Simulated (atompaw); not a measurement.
**polonium PAW (atompaw): all-electron and pseudo phase curves**

polonium (Po), PAW, made with atompaw 4.2.0.5 (LDA (PW92), scalar-relativistic). Core [Kr] 4d10 4f14, reference 5s2 5p6 5d10 6s2 6p4. Waves: 5s (bound): rc 1.15 bohr; 6s (bound): rc 1.45 bohr; 5p (bound): rc 1.10 bohr; 6p (bound): rc 1.45 bohr; 5d (bound): rc 1.35 bohr; 5d channel at 1.1 Ry: rc 1.35 bohr. Local part: bessel scheme, radius 1.35 bohr. Core correction: smooth core density matched at 1.35 bohr. Augmentation charge: sinc compensation charge, radius 1.40 bohr; PAW radius 1.45 bohr; waves and projectors: custom polynom2 7 10 vanderbiltortho.

The phase is arctan(r·u′/u) with u = r·R(r), unwrapped; energies in Ry, scanned from -15 to 5 Ry. A pole is an energy at which the radial function vanishes at the test radius. The pseudo phase is shifted by a multiple of π to meet the all-electron one at the reference energy, and phase errors are pseudo minus all-electron; the curves can meet again beyond the range given. Levels narrower than the energy grid can be missing from the lists of poles.

```
channel  radius (bohr)  reference energy (Ry)  poles, all-electron  poles, pseudo  unbroken range about the reference energy with phases within 0.05 rad  phase error 1 Ry above the reference energy (rad)
      s           1.46                  -1.26               -12.03         -12.03                                                        the whole range                                             -0.001
      p           1.46                  -0.43                -6.46          -6.46                                                              below 4.4                                             +0.000
      d           1.46                  -2.45                 0.59           0.59                                                        the whole range                                             -0.000
```

Phases in the d channel:

| E (Ry) | all-electron | pseudo |
| --- | --- | --- |
| -15.00 | 1.371 | 1.370 |
| -14.52 | 1.367 | 1.366 |
| -14.04 | 1.362 | 1.361 |
| -13.56 | 1.357 | 1.356 |
| -13.08 | 1.351 | 1.350 |
| -12.60 | 1.345 | 1.344 |
| -12.12 | 1.339 | 1.338 |
| -11.64 | 1.332 | 1.331 |
| -11.16 | 1.324 | 1.323 |
| -10.68 | 1.315 | 1.314 |
| -10.20 | 1.305 | 1.304 |
| -9.72 | 1.294 | 1.293 |
| -9.24 | 1.281 | 1.280 |
| -8.76 | 1.267 | 1.265 |
| -8.28 | 1.249 | 1.248 |
| -7.80 | 1.229 | 1.228 |
| -7.32 | 1.204 | 1.203 |
| -6.84 | 1.173 | 1.172 |
| -6.36 | 1.133 | 1.132 |
| -5.88 | 1.081 | 1.079 |
| -5.40 | 1.007 | 1.006 |
| -4.92 | 0.897 | 0.896 |
| -4.44 | 0.722 | 0.721 |
| -3.96 | 0.423 | 0.422 |
| -3.48 | -0.060 | -0.060 |
| -3.00 | -0.597 | -0.597 |
| -2.52 | -0.970 | -0.970 |
| -2.04 | -1.188 | -1.188 |
| -1.56 | -1.321 | -1.321 |
| -1.08 | -1.408 | -1.409 |
| -0.60 | -1.471 | -1.471 |
| -0.12 | -1.518 | -1.518 |
| 0.36 | -1.555 | -1.555 |
| 0.84 | -1.586 | -1.586 |
| 1.32 | -1.612 | -1.612 |
| 1.80 | -1.636 | -1.636 |
| 2.28 | -1.657 | -1.657 |
| 2.76 | -1.677 | -1.677 |
| 3.24 | -1.697 | -1.697 |
| 3.72 | -1.716 | -1.716 |
| 4.20 | -1.735 | -1.736 |
| 4.68 | -1.754 | -1.756 |

Timing: the atompaw run behind this took 14 s of wall time on one thread (processor not recorded).
